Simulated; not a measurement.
Computed with an electronic-structure code on PBE0-D4/def2-TZVP structures; ΔE is electronic, products minus reactants. CCSD(T)/CBS adds triple-zeta CCSD(T) − MP2 to the extrapolated MP2 energy (def2 sets, frozen cores). DFT in def2-TZVPP. For Se outer-core shells are correlated without core-valence functions, which leaves a few kJ/mol of doubt a bond. Scalar relativity is left out up to krypton. One conformer a species, not always the lowest.

Consider the formal exchange of groups at the Se–Si bond: `CO[SiH2][Se]C` + silanol → `C[Se][SiH2]O` + `CO[SiH3]`.

`CO[SiH2][Se]C`:

Cartesian coordinates in Å:
```
C 1.442 -0.739 1.137
O 1.206 0.641 1.283
Si -0.064 1.412 0.590
Se -0.229 1.155 -1.657
C -1.280 -0.499 -1.660
H 2.307 -1.004 1.747
H 1.660 -0.993 0.093
H 0.584 -1.334 1.473
H -1.340 0.892 1.156
H 0.145 2.849 0.870
H -1.720 -0.586 -2.651
H -2.070 -0.436 -0.915
H -0.641 -1.358 -1.467
```

`O[SiH3]`:

Z-matrix (Å, degrees):
```
Si
O 1 1.648
H 1 1.489 2 111.7
H 1 1.489 2 111.7 3 120.9
H 1 1.481 2 105.9 3 -119.6
H 2 0.957 1 117.9 3 -60.5
```

`C[Se][SiH2]O`:

Z-matrix (Å, degrees):
```
C
Se 1 1.959
H 1 1.088 2 109.8
H 1 1.088 2 110.2 3 -122.4
H 1 1.088 2 106.5 3 118.7
Si 2 2.251 1 96.6 3 59.9
O 6 1.649 2 110.4 1 -62.2
H 6 1.484 2 105.3 1 176.8
H 6 1.490 2 111.0 1 57.4
H 7 0.958 6 116.6 2 140.6
```

`CO[SiH3]`:

```xyz
9

C    -0.640    1.165    0.293
O    -0.772   -0.191   -0.061
Si    0.526   -1.169   -0.296
H    -0.115    1.283    1.248
H    -1.639    1.592    0.393
H    -0.097    1.730   -0.475
H    -0.011   -2.504   -0.643
H     1.360   -1.251    0.937
H     1.388   -0.655   -1.397
```

Q: Is it downhill or uphill in electronic energy at CCSD(T)/CBS, and by how much? (Estimate.)

A: the program gave: Uphill: ΔE = +5.2 kJ/mol.

Q: What do these levels give: r2SCAN-D4, PBE0-D4, B2PLYP, PBE, PBE0, HF/def2-TZVPP, MP2/def2-TZVPP, SCS-MP2/def2-TZVPP, CCSD/def2-TZVPP, CCSD(T)/def2-TZVPP, SCS-MP2/def2-QZVPP, MP2/CBS(def2)? (Estimate.)

A: the program gave: r2SCAN-D4 4.3, PBE0-D4 4.8, B2PLYP 3.4, PBE 3.1, PBE0 2.8, HF/def2-TZVPP 0.5, MP2/def2-TZVPP 5.8, SCS-MP2/def2-TZVPP 4.7, CCSD/def2-TZVPP 4.4, CCSD(T)/def2-TZVPP 5.3, SCS-MP2/def2-QZVPP 4.7, MP2/CBS(def2) 5.7 kJ/mol.

Largest T1 diagnostic among the species: 0.011.

In def2-TZVPP, CCSD(T) changes the Hartree–Fock value by +4.9 kJ/mol (the triples alone add +1.0 kJ/mol) and MP2 changes it by +5.4 kJ/mol. The D4 term adds +3.1 kJ/mol with B3LYP and +2.0 kJ/mol with PBE0; it sums over pairs of atoms, weighted by their polarisabilities, and B3LYP, whose exchange is more repulsive, gets the larger term.

B3LYP here is the variant with VWN-RPA as its local correlation; programs differ in this.

Wall-clock times of runs on species here (6 to 13 atoms): PBE0-D4/def2-TZVPP single point (4 runs), 1 to 2.6 s each on 2 to 4 threads, plus one NVIDIA H100 GPU for one of the runs; MP2/def2-QZVPP single point (4 runs), 4.3 to 17 s each on 2 to 4 threads, plus one NVIDIA H100 GPU for one of the runs; CCSD(T)/def2-TZVPP single point (4 runs), 5.5 s to 2 min each on 2 to 4 threads, plus one NVIDIA H100 GPU for one of the runs; PBE0-D4/def2-TZVP vibrational analysis (2 runs), 22 to 80 s each on 2 threads. They ran on AMD EPYC 7R13 or Arm Neoverse V2 (where recorded). Some hosts and some GPUs were shared with other jobs. The program was a development build.
